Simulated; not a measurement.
Molecular dynamics of FH3O2Si

Input file:

```yaml
crystal:
  periodic: [false, false, false]
  atoms:
    - { symbol: Si, position_ang: [0.010235, -0.041356, -0.012517] }
    - { symbol: F, position_ang: [0.043242, -0.005123, 1.624267] }
    - { symbol: O, position_ang: [1.530162, -0.011773, -0.664064] }
    - { symbol: H, position_ang: [2.012638, -0.856787, -0.629173] }
    - { symbol: H, position_ang: [-0.677041, 1.195162, -0.468183] }
    - { symbol: O, position_ang: [-0.723354, -1.468719, -0.456634] }
    - { symbol: H, position_ang: [-1.435982, -1.779504, 0.128104] }
basis:
  gaussian: { orbitals: def2-SVP }
hamiltonian:
  xc: pbe
  dispersion: d4
md:
  timestep: 4.0
  n_steps: 40
  ensemble: nvt_nose_hoover
  temperature: 2000.0
  initial_velocities: maxwell_boltzmann
  seed: 145523
  nose_hoover: { tau: 300.0, chain_length: 5 }
```

Command:

```bash
$ dft run input.yaml --threads 1 --pin off --max-ram 2048MiB --backend cpu --events-out ev --progress --plain --runs-dir out
```

It starts from a relaxed structure.

Output, in part (step lines, the closing report, with atoms numbered from 0):

```
md step     0: t =     0.00 fs  T =  2000.0 K  F+E_penalty+E_count = -14722.63379123 eV  E_kin = 1.292600 eV  conserved = -14721.34119124 eV  (25 SCF iters)
md step    13: t =    52.00 fs  T = 8564261.2 K  F+E_penalty+E_count = -14695.24554763 eV  E_kin = 5535.081993 eV  conserved = -4036.08907577 eV  (889 SCF iters)
md step    14: t =    56.00 fs  T = 3792396.8 K  F+E_penalty+E_count = -14695.19010923 eV  E_kin = 2451.026035 eV  conserved = -4036.08775596 eV  (1987 SCF iters)
md step    15: t =    60.00 fs  T = 2097826.9 K  F+E_penalty+E_count = -14695.19743122 eV  E_kin = 1355.825540 eV  conserved = -4036.08744411 eV  (901 SCF iters)
md step    16: t =    64.00 fs  T = 1298440.9 K  F+E_penalty+E_count = -14695.25364106 eV  E_kin = 839.182332 eV  conserved = -4036.08900412 eV  (1075 SCF iters)
md step    17: t =    68.00 fs  T = 861462.5 K  F+E_penalty+E_count = -14695.33250362 eV  E_kin = 556.763210 eV  conserved = -4036.08951606 eV  (280 SCF iters)
md step    18: t =    72.00 fs  T = 603898.7 K  F+E_penalty+E_count = -14695.42790631 eV  E_kin = 390.299743 eV  conserved = -4036.08859415 eV  (150 SCF iters)
md step    19: t =    76.00 fs  T = 442384.0 K  F+E_penalty+E_count = -14695.55287766 eV  E_kin = 285.912782 eV  conserved = -4036.08736106 eV  (149 SCF iters)
[... lines left out ...]
md step    37: t =   148.00 fs  T = 26394.2 K  F+E_penalty+E_count = -14699.15118126 eV  E_kin = 17.058594 eV  conserved = -4036.71784962 eV  (116 SCF iters)
md step    38: t =   152.00 fs  T = 25539.1 K  F+E_penalty+E_count = -14700.34289969 eV  E_kin = 16.505952 eV  conserved = -4036.91208305 eV  (118 SCF iters)
md step    39: t =   156.00 fs  T = 23031.6 K  F+E_penalty+E_count = -14700.06537894 eV  E_kin = 14.885336 eV  conserved = -4036.85578575 eV  (118 SCF iters)
md step    40: t =   160.00 fs  T = 19981.2 K  F+E_penalty+E_count = -14699.19239370 eV  E_kin = 12.913838 eV  conserved = -4036.75716653 eV  (1029 SCF iters)
Total energy: -14699.19248393 eV, -540.1853603139 hartree
Atom 0 at     1.085930     0.416286    -0.009507 Å, force     8.296553    -0.638067    -6.630387 eV/Å
Atom 1 at     0.307550    -0.027582     1.167648 Å, force    -4.030352    -2.073393     5.847378 eV/Å
Atom 2 at   -14.716013     7.028336     4.040312 Å, force     0.000496    -0.000190    -0.000142 eV/Å
Atom 3 at    31.412625   -94.966268    18.377775 Å, force    -0.000001     0.000002    -0.000000 eV/Å
Atom 4 at   218.221213   -22.528778   -93.005485 Å, force    -0.000000    -0.000000     0.000000 eV/Å
Atom 5 at     2.600807    -0.505331    -0.332840 Å, force    -4.266701     2.711645     0.783151 eV/Å
Atom 6 at   -79.588415   -23.305348     5.547932 Å, force     0.000005     0.000003    -0.000000 eV/Å
Dipole moment:     5.547096    -4.102735    -2.101409 e Å
```

The steps, from the saved trajectory:

| time (fs) | T (K) | potential energy less start (eV) | conserved less start (meV/atom) |
| --- | --- | --- | --- |
| 0 | 2000 | 0.000 | 0.00 |
| 4 | 1347 | 1.656 | 176.30 |
| 8 | 400301 | 20.627 | 40050.21 |
| 12 | 1588055 | 19.538 | 161501.09 |
| 16 | 1158338 | 16.978 | 161925.92 |
| 20 | 798385 | 21.287 | 161967.84 |
| 24 | 601452 | 23.734 | 161970.50 |
| 28 | 474371 | 24.864 | 161963.15 |
| 32 | 381635 | 25.458 | 161963.90 |
| 36 | 313197 | 25.590 | 161965.73 |
| 40 | 262757 | 24.907 | 161983.88 |
| 44 | 227463 | 21.434 | 162008.97 |
| 48 | 3818524 | 66.860 | 564978.79 |
| 52 | 8564261 | 27.388 | 1526464.59 |
| 56 | 3792397 | 27.444 | 1526464.78 |
| 60 | 2097827 | 27.436 | 1526464.82 |
| 64 | 1298441 | 27.380 | 1526464.60 |
| 68 | 861463 | 27.301 | 1526464.52 |
| 72 | 603899 | 27.206 | 1526464.66 |
| 76 | 442384 | 27.081 | 1526464.83 |
| 80 | 335581 | 26.912 | 1526464.97 |
| 84 | 261841 | 26.692 | 1526465.09 |
| 88 | 209133 | 26.413 | 1526465.35 |
| 92 | 170402 | 26.057 | 1526465.97 |
| 96 | 141365 | 25.568 | 1526467.95 |
| 100 | 119460 | 24.774 | 1526472.96 |
| 104 | 103021 | 23.416 | 1526468.76 |
| 108 | 89364 | 22.154 | 1526415.43 |
| 112 | 73515 | 25.290 | 1526507.78 |
| 116 | 66113 | 22.436 | 1526313.07 |
| 120 | 57828 | 22.894 | 1526367.37 |
| 124 | 49997 | 23.639 | 1526373.52 |
| 128 | 44415 | 23.556 | 1526365.02 |
| 132 | 39807 | 23.466 | 1526367.94 |
| 136 | 36091 | 23.208 | 1526368.15 |
| 140 | 32958 | 22.828 | 1526355.95 |
| 144 | 29069 | 23.345 | 1526356.44 |
| 148 | 26394 | 23.483 | 1526374.76 |
| 152 | 25539 | 22.291 | 1526347.02 |
| 156 | 23032 | 22.568 | 1526355.06 |
| 160 | 19981 | 23.441 | 1526369.15 |

All steps were run. The conserved energy changed by up to 1.5e+06 meV per atom, so the integration failed: the time step of 4 fs is too long for the fastest motions that this run met, and the later frames carry no physical meaning.

Parted: Si1–O3 1.65 → 17.60 Å, Si1–H5 1.49 → 237.32 Å, O3–H4 0.97 → 112.86 Å, O6–H7 0.97 → 85.50 Å. It ends as FOSi + H + H + H + O. Pairs count as bonded within 1.25 times the sum of covalent radii (0.12 Å more for H–H).

Last frame:

```xyz
7
Properties=species:S:1:pos:R:3
Si 1.086 0.416 -0.009
F 0.308 -0.028 1.168
O -14.716 7.028 4.040
H 31.413 -94.966 18.378
H 218.221 -22.529 -93.005
O 2.601 -0.505 -0.333
H -79.588 -23.305 5.548
```

Run time: 6.6 min on 1 thread of Arm Neoverse V1 (shared host), peak memory 0.1 GiB.
